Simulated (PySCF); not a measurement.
Screening by computed properties: pick the candidate that meets the target.

All species are isolated and taken at one optimised geometry, non-relativistic unless stated. Electronic properties by PySCF.

Dipoles, sizes and rotational constants follow the conformer. The torsions of the flexible species, by atom-mapped SMILES:
- `[F:1][CH:2]([F:3])[c:4]1[cH:5][cH:6][cH:7][cH:8][cH:9]1`: F1–C2–C4–C5 -61°
- `[N:1]#[C:2][S:3][c:4]1[cH:5][cH:6][cH:7][s:8]1`: C2–S3–C4–C5 0°
- `[CH3:1][O:2]/[CH:3]=[CH:4]/[O:5][CH:6]=[O:7]`: C1–O2–C3–C4 0°, C3–C4–O5–C6 180°, C4–O5–C6–O7 0°
- `[CH2:1]=[C:2]1[C:3]([CH2:4][F:5])=[CH:6]/[C:7]1=[CH:8]/[F:9]`: C2–C3–C4–F5 180°
- `[OH:1][CH2:2][CH:3]([F:4])[F:5]`: O1–C2–C3–F4 69°, H–O1–C2–C3 -63°
- `[CH3:1][CH2:2][n:3]1[n:4][n:5][c:6]([CH3:7])[c:8]1[CH3:9]`: C1–C2–N3–N4 -88°
- `[CH3:1][C:2](=[O:3])[O:4][C@@H:5]1[CH2:6][CH2:7][C@H:8]1[C:9]#[N:10]`: C1–C2–O4–C5 -178°, C2–O4–C5–C6 -121°
- `[CH:1]#[C:2][SiH2:3][Si@H:4]1[CH2:5][C@H:6]([C:7]#[N:8])[CH2:9]1`: C2–Si3–Si4–C5 -42°
- `[CH3:1][CH2:2][c:3]1[cH:4][n:5][n:6]([CH2:7][CH3:8])[n:9]1`: C1–C2–C3–C4 87°, N5–N6–C7–C8 -87°

Question: Wanted: lowest triplet excitation (Tamm–Dancoff) between 3.7 eV and 6 eV (TDA B3LYP/def2-SVPD) and dipole moment above 2.4 D (B3LYP/def2-SVPD), at GFN2-xTB geometries. Which candidate meets both?
A. `CO/C=C/OC=O`
B. `C#C[C@H]1C(=C)CC1(F)F`
C. `s1c(SC#N)ccc1`
D. `FC(F)c1ccccc1`
E. `CC[SiH3]`

Answer: D. Computed values:
| species | lowest triplet excitation (Tamm–Dancoff) | dipole moment |
| --- | --- | --- |
| s1c(SC#N)ccc1 | 3.46 eV | 3.61 D |
| CO/C=C/OC=O | 4.03 eV | 1.51 D |
| FC(F)c1ccccc1 | 4.17 eV | 2.56 D |
| C#C[C@H]1C(=C)CC1(F)F | 4.29 eV | 2.33 D |
| CC[SiH3] | 7.19 eV | 0.66 D |

Question: Wanted: lowest singlet excitation between 5.7 eV and 7 eV (TDDFT B3LYP/def2-SVPD) and electronic spatial extent ⟨r²⟩ about the centre of nuclear charge below 1400 bohr² (B3LYP/def2-SVPD), at GFN2-xTB geometries. Which candidate meets both?
A. `N#CSc1cccs1`
B. `C1(=C)CC(F)(F)[C@H]1C#C`
C. `C(/F)=C1/C(=C)C(CF)=C1`
D. `OCC(F)F`
E. `[SiH3]CC`
F. `FC(F)c1ccccc1`

Answer: B. Computed values:
```
                species  lowest singlet excitation  electronic spatial extent ⟨r²⟩ about the centre of nuclear charge
            N#CSc1cccs1                    4.28 eV                                                         1323 bohr²
 C(/F)=C1/C(=C)C(CF)=C1                    4.48 eV                                                         1441 bohr²
          FC(F)c1ccccc1                    5.41 eV                                                         1184 bohr²
C1(=C)CC(F)(F)[C@H]1C#C                    5.98 eV                                                         1096 bohr²
                OCC(F)F                    7.29 eV                                                          413 bohr²
               [SiH3]CC                    7.54 eV                                                          344 bohr²
```

Question: Wanted: smallest rotational constant above 0.8 GHz (GFN2-xTB) and HOMO energy above -7 eV (PBE0/pcSseg-1), at GFN2-xTB geometries. Which candidate meets both?
A. `C(C)n1nc(CC)cn1`
B. `CC(=O)O[C@@H]1CC[C@H]1C#N`
C. `C#C[SiH2][Si@H]1C[C@H](C#N)C1`
D. `C[SiH2]C`
E. `CCn1nnc(C)c1C`

Answer: E. Computed values:
```csv
species,smallest rotational constant,HOMO energy
C#C[SiH2][Si@H]1C[C@H](C#N)C1,0.575 GHz,-8.18 eV
CC(=O)O[C@@H]1CC[C@H]1C#N,0.693 GHz,-8.34 eV
C(C)n1nc(CC)cn1,0.880 GHz,-7.18 eV
CCn1nnc(C)c1C,0.988 GHz,-6.77 eV
C[SiH2]C,4.806 GHz,-8.77 eV
```

Wall-clock times: TDDFT B3LYP/def2-SVPD (7 runs, 9 to 15 atoms), 10 to 86 s each; PBE0/pcSseg-1 NMR shielding (5 runs, 11 to 20 atoms), 5.2 s to 2.8 min each. They ran on one thread of various Arm Neoverse and Intel Xeon processors (where recorded). The times give a sense of scale, and aren't a controlled comparison. Some hosts were shared with other jobs.
